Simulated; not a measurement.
`[BH2][AlH][CH3]` + `FC/C=C/Br` → `B/C=C/CF` + `[CH3][AlH][Br]`  (formal exchange of groups at a B–Al bond)

Gas-phase electronic energies from the program, PBE0-D4/def2-TZVP geometries. CBS: MP2 limit from def2 TZ/QZ plus the TZ coupled-cluster correction, frozen cores. Double bonds are as drawn, so ΔE can hold a change between cis and trans. DFT in def2-TZVPP. B3LYP here is the variant with VWN-RPA as its local correlation; programs differ in this. For Br outer-core shells are correlated without core-valence functions, which leaves a few kJ/mol of doubt a bond. Scalar relativity is left out up to krypton. Each species was taken in one conformer, which may not be the lowest.

```json
{"level": "PBE-D4", "ΔE (kcal/mol)": "-66.3", "difference from CCSD(T)/CBS": "3.5"}
{"level": "r2SCAN-D4", "ΔE (kcal/mol)": "-70.8", "difference from CCSD(T)/CBS": "-1.0"}
{"level": "PBE0-D4", "ΔE (kcal/mol)": "-68.9", "difference from CCSD(T)/CBS": "0.9"}
{"level": "B3LYP-D4", "ΔE (kcal/mol)": "-69.4", "difference from CCSD(T)/CBS": "0.4"}
{"level": "ωB97X-V", "ΔE (kcal/mol)": "-68.9", "difference from CCSD(T)/CBS": "0.9"}
{"level": "ωB97M-V", "ΔE (kcal/mol)": "-70.9", "difference from CCSD(T)/CBS": "-1.1"}
{"level": "PBE", "ΔE (kcal/mol)": "-66.3", "difference from CCSD(T)/CBS": "3.5"}
{"level": "PBE0", "ΔE (kcal/mol)": "-68.9", "difference from CCSD(T)/CBS": "0.9"}
{"level": "MP2/def2-TZVPP", "ΔE (kcal/mol)": "-71.2", "difference from CCSD(T)/CBS": "-1.4"}
{"level": "CCSD/def2-TZVPP", "ΔE (kcal/mol)": "-68.9", "difference from CCSD(T)/CBS": "0.9"}
{"level": "CCSD(T)/def2-TZVPP", "ΔE (kcal/mol)": "-68.4", "difference from CCSD(T)/CBS": "1.4"}
{"level": "HF/def2-QZVPP", "ΔE (kcal/mol)": "-74.2", "difference from CCSD(T)/CBS": "-4.4"}
{"level": "MP2/def2-QZVPP", "ΔE (kcal/mol)": "-71.9", "difference from CCSD(T)/CBS": "-2.1"}
{"level": "HF/CBS(def2)", "ΔE (kcal/mol)": "-74.2", "difference from CCSD(T)/CBS": "-4.4"}
{"level": "MP2/CBS(def2)", "ΔE (kcal/mol)": "-72.5", "difference from CCSD(T)/CBS": "-2.7"}
{"level": "CCSD/CBS(def2)", "ΔE (kcal/mol)": "-70.2", "difference from CCSD(T)/CBS": "-0.4"}
{"level": "CCSD(T)/CBS", "ΔE (kcal/mol)": "-69.8", "difference from CCSD(T)/CBS": "0"}
```

Largest T1 diagnostic among the species: 0.011.

From PBE to PBE0 (25 % exact exchange), in def2-TZVPP and without D4, ΔE moves by −2.6 kcal/mol. In def2-TZVPP, CCSD(T) changes the Hartree–Fock value by +5.8 kcal/mol (the triples alone add +0.5 kcal/mol) and MP2 changes it by +3.1 kcal/mol.

CCSD(T)/CBS has its own doubt, a few kJ/mol and more with outer-core shells, so smaller differences from it don't rank the levels.

Wall-clock times of runs on species here (7 to 11 atoms): PBE-D4/def2-TZVPP single point (4 runs), 1.7 to 2.3 s each on 2 to 4 threads; B3LYP-D4/def2-TZVPP single point (4 runs), 2.7 to 3.7 s each on 2 to 4 threads; wB97X-V/def2-TZVPP single point (4 runs), 5.5 to 8 s each on 2 to 4 threads; CCSD(T)/def2-QZVPP single point, 13 s on one NVIDIA H100 GPU, with 2 threads; MP2/def2-QZVPP single point (3 runs), 19 to 20 s each on 2 to 4 threads; PBE0-D4/def2-TZVP vibrational analysis (3 runs), 62 s to 1.9 min each on 2 to 4 threads. They ran on various AMD EPYC and Arm Neoverse processors. The hosts and some GPUs were shared, so the times are rough. The program was a development build.
